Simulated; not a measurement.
Fractional charge and spin in the 6s shell of uranium: the spin-up occupation runs from 0 to 1 and the spin-down occupation from 0 to 1; the fullest corner is U3+, [Xe] 4f14 5d10 5f(up 1.5, down 1.5) 6p6 6s(up 1, down 1). All-electron calculation, scalar-relativistic Kohn-Sham, PBE, spin-polarised, spherical densities, point nucleus. Program: a radial shooting solver on a logarithmic mesh with Libxc functionals. Energy (eV) minus the two flat planes that join the four corners (they meet along the diagonal where the two added fractions sum to one electron); zero is where a piecewise linear energy would lie.

\begin{tabular}{lrrrrr}
down \ up & 0 & 0.25 & 0.5 & 0.75 & 1 \\ \hline
0 & 0.000 & -1.284 & -1.708 & -1.277 & 0.000 \\
0.25 & -1.284 & -1.652 & -1.168 & 0.162 & -1.226 \\
0.5 & -1.708 & -1.168 & 0.216 & -1.120 & -1.629 \\
0.75 & -1.277 & 0.162 & -1.120 & -1.577 & -1.217 \\
1 & 0.000 & -1.226 & -1.629 & -1.217 & 0.000 \\
\end{tabular}

Corners above the fullest one (they belong to U4+ and the next ion): (up 1, down 0) 76.889 eV, (up 0, down 1) 76.889 eV, (up 0, down 0) 168.00 eV. With half an added electron in each spin the energy lies 0.216 eV from the planes, and with half an added electron in spin up alone -1.708 eV. The planes are only a guide here: the flat-plane condition holds for ground states with one frontier orbital, while this shell lies below other occupied shells, so the corners above the fullest one are inner-hole states and not the ground states of those ions.

Run times: 15 timed runs behind this needed 0.46 to 0.48 s of wall time each (median 0.47 s), on one thread (processor not recorded).
